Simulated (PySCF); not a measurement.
H5B3N3, charge -1, singlet, at a GFN2-xTB geometry (a state made from the parent by changing its charge). Base run: M062X/6-31G run with PySCF.

Input for PySCF:
```python
from pyscf import gto, scf, dft, solvent

mol = gto.Mole()
mol.atom = '''
    B    -0.899862    1.082979    0.289322
    N    -1.494633   -0.139728    0.043454
    B    -0.698874   -1.232439   -0.242841
    N     0.764444   -1.109216   -0.288446
    B     1.386589    0.129627   -0.040313
    N     0.561117    1.233138    0.249908
    H    -1.517284    2.092498    0.547915
    H    -1.132505   -2.340217   -0.470877
    H     1.329753   -1.922776   -0.500240
    H     2.587053    0.241854   -0.075214
    H     0.977221    2.138447    0.433169
'''
mol.basis = '6-31g'
mol.charge = -1
mol.spin = 0
mol.verbose = 4
mol.build()

mf = dft.RKS(mol)
mf.xc = 'm062x'
mf.kernel()
```

The base run was repeated with changes; each row names its change, and settings that it needs were set with it.

| change | ΔE vs base (kJ/mol) | HOMO-LUMO gap (eV) |
|---|---|---|
| base | 0.00 | 8.53 |
| model = COSMO; solvent = 2-propanol | -241.0 | 8.85 |
| model = IEF-PCM; solvent = 2-propanol; vdw_scale = 1.0 | -282.4 | 9.09 |
| model = IEF-PCM; solvent = toluene | -144.5 | 8.68 |
| model = IEF-PCM; solvent = 2-propanol; vdw_scale = 1.4 | -212.8 | 8.72 |
| model = IEF-PCM; solvent = 2-propanol | -246.3 | 8.85 |
| model = IEF-PCM; solvent = 2-propanol; lebedev_order = 41 | -246.9 | 8.86 |
| model = IEF-PCM; solvent = 2-propanol; lebedev_order = 11 | -240.8 | 8.83 |
| model = IEF-PCM; solvent = n-hexane | -115.9 | 8.64 |
| model = SS(V)PE; solvent = 2-propanol | -232.1 | 8.85 |
| model = IEF-PCM; solvent = 2-propanol; r_probe = 0.5 | -200.7 | 8.68 |
| model = ddCOSMO; solvent = 2-propanol | -237.5 | 8.79 |

The base is the gas phase, so ΔE is the electrostatic part of solvation at a fixed geometry, without cavity and dispersion terms.

The gas-phase anion may not be bound at this level, which the solvent then changes.
